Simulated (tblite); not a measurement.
Compound: C₅H₁₃FN₂Si.
Structure used (GFN2-xTB), in Å, numbered top down from 1:
```
atom  x, y, z in Å
C1     3.223    0.722    0.244
C2     2.330   -0.342   -0.380
Si3    0.712   -0.568    0.580
N4    -0.418   -1.760    0.072
C5    -1.662   -1.182   -0.380
C6    -1.745    0.216    0.239
C7    -2.638    1.152   -0.571
F8    -3.932    0.693   -0.584
N9    -0.392    0.722    0.264
H10    4.181    0.782   -0.271
H11    2.746    1.697    0.195
H12    3.414    0.491    1.290
H13    2.145   -0.086   -1.424
H14    2.866   -1.291   -0.380
H15    0.991   -0.826    2.006
H16   -0.184   -2.627   -0.376
H17   -1.694   -1.099   -1.474
H18   -2.511   -1.793   -0.060
H19   -2.164    0.129    1.254
H20   -2.663    2.154   -0.130
H21   -2.304    1.209   -1.611
H22   -0.311    1.628    0.694
```

Calculated harmonic vibrations of the isolated species, GFN2-xTB (tblite), most abundant isotopes, no scaling. The method is semi-empirical: single wavenumbers can be off by several per cent or more. Modes of hydrogen on silicon can be 10 to 20 % off. One conformer, not necessarily the lowest.

Harmonic wavenumbers (cm⁻¹): 34.8, 52.8, 87.0, 98.6, 134.5, 194.9, 218.4, 259.6, 265.6, 351.2, 372.3, 444.6, 461.6, 553.6, 598.1, 644.2, 705.2, 723.8, 755.1, 861.9, 881.9, 896.7, 937.9, 982.6, 1023.6, 1045.3, 1057.6, 1084.0, 1097.1, 1110.8, 1166.0, 1170.9, 1195.2, 1241.9, 1246.1, 1267.9, 1281.0, 1299.2, 1331.1, 1334.4, 1377.1, 1416.9, 1449.5, 1483.0, 1493.9, 1512.9, 1516.0, 2159.5, 2844.8, 2873.2, 2936.4, 2941.5, 2954.4, 2980.2, 2995.2, 3012.1, 3032.7, 3039.4, 3474.6, 3503.7.

A = 3137, B = 675.0, C = 596.6 MHz; mass 148.083 u (most abundant isotopes); point group C1, symmetry number 1.

Q: Zero-point energy?

A: Half the sum of the wavenumbers: 39733 cm⁻¹ = 113.60 kcal/mol.

Q: What is S at 500 K and 1 bar for an ideal gas of classical rigid rotors and harmonic oscillators?

A: Translation 43.48, rotation 31.46, vibration 58.72: S = 133.7 cal/(mol K).

Q: And Cp and H(500 K) − H(0)?

A: Cp = 64.59 cal/(mol K), of which vibrations give 56.64 (their classical limit is 60 R = 119.2); H(500 K) − H(0) = 18.65 kcal/mol without the zero-point energy, 14.68 from vibrations.

Q: How do the functions run with temperature in this model?

A: 
```json
{"T (K)": "100", "S (cal/(mol K))": "73.7", "Cp (cal/(mol K))": "21.0", "H − H(0) (kcal/mol)": "1.45", "G − H(0) (kcal/mol)": "-5.92", "ln q(vib)": "2.50"}
{"T (K)": "200", "S (cal/(mol K))": "91.5", "Cp (cal/(mol K))": "31.6", "H − H(0) (kcal/mol)": "4.08", "G − H(0) (kcal/mol)": "-14.22", "ln q(vib)": "5.73"}
{"T (K)": "300", "S (cal/(mol K))": "106.4", "Cp (cal/(mol K))": "43.0", "H − H(0) (kcal/mol)": "7.80", "G − H(0) (kcal/mol)": "-24.13", "ln q(vib)": "8.80"}
{"T (K)": "800", "S (cal/(mol K))": "169.0", "Cp (cal/(mol K))": "85.7", "H − H(0) (kcal/mol)": "41.48", "G − H(0) (kcal/mol)": "-93.75", "ln q(vib)": "23.38"}
{"T (K)": "1000", "S (cal/(mol K))": "189.2", "Cp (cal/(mol K))": "94.8", "H − H(0) (kcal/mol)": "59.58", "G − H(0) (kcal/mol)": "-129.62", "ln q(vib)": "28.74"}
```

q(vib) and H(0) count from the zero-point level.

Q: Which modes carry the vibrational entropy at 500 K?

A: 34.8 cm⁻¹: 6.56; 52.8 cm⁻¹: 5.73; 87.0 cm⁻¹: 4.74; 98.6 cm⁻¹: 4.50; 134.5 cm⁻¹: 3.89; 194.9 cm⁻¹: 3.16 cal/(mol K); the other 54 give 30.13 together.

Q: What must be added to the electronic energy to get the Gibbs energy at 500 K and 1 bar?

A: ZPE + [H(500 K) − H(0)] − T·S = 113.60 + 18.65 − 66.83 = 65.42 kcal/mol.

Q: Blend soft modes into free rotors: weight 1/[1 + (100 cm⁻¹/ν̃)⁴] for the oscillator and the rest for a rotor with moment μB/(μ + B), μ = h/(8π²ν), B = 10⁻⁴⁴ kg m². What vibrational entropy results?

A: 53.40 cal/(mol K) in place of 58.72, which changes −T·S at 500 K by +2.66 kcal/mol.

Hindered rotation and anharmonicity are outside this model. Other conformers, if any are populated, would add a mixing term that is left out. The structure is chiral; the term R ln 2 for an equal mix with its mirror image is left out.

Hardware: Intel Xeon at 2.50 GHz, one thread, no GPU, shared host. Cost: 2.6 s. The figure is for the frequency step alone.
